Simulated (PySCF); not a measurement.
NICS in one family of compounds.

NICS is the negative of the GIAO shielding at a point without a nucleus: at the ring centre (0) and 1 Å above and below it (1); zz is the component along the ring normal. Level: GIAO PBE0/pcSseg-1 (PySCF, non-relativistic, gas phase) on the GFN2-xTB geometries, one conformer each. Atom numbers follow the mapped SMILES.

Question: Order these rings by mean NICS(1)zz, lowest (most negative) first (ppm).
A. ring C2–N3–N4–N5–C6 in `[CH3:1][c:2]1[nH:3][n:4][n:5][c:6]1[SiH3:7]`
B. ring C5–C6–N7–N8–N9 in `[CH3:1][O:2][C:3](=[O:4])[c:5]1[cH:6][n:7][nH:8][n:9]1`
C. ring C3–N4–N5–N6–C7 in `[CH:1]#[C:2][c:3]1[n:4][n:5][nH:6][c:7]1[CH3:8]`

Answer: B (-33.8), A (-32.7), C (-30.8).

| SMILES | ring | NICS(0) | NICS(1) | NICS(1)zz | HOMA | rms pucker (Å) | ring atoms with four or more neighbours |
| --- | --- | --- | --- | --- | --- | --- | --- |
| COC(=O)c1cn[nH]n1 | 5-membered ring with 3 N; formal bonds all aromatic | -14.0 | -13.5 | -33.8 | 0.96 | 0.00 | 0 |
| Cc1[nH]nnc1[SiH3] | 5-membered ring with 3 N; formal bonds all aromatic | -12.2 | -13.0 | -32.7 | 0.92 | 0.00 | 0 |
| C#Cc1nn[nH]c1C | 5-membered ring with 3 N; formal bonds all aromatic | -12.7 | -12.5 | -30.8 | 0.92 | 0.00 | 0 |

NICS(0) gives another order. The isotropic NICS(1) gives the same order. HOMA uses Krygowski's 1993 parameters. NICS(1) and NICS(1)zz are means over the two faces.

Cost: 3 timed runs behind this (PBE0/pcSseg-1 NMR shielding; inputs of 13 to 14 atoms) needed 14 to 57 s of wall time each, on one thread of AMD EPYC 9R45 (where recorded). Some hosts were shared with other jobs, which can slow a run.
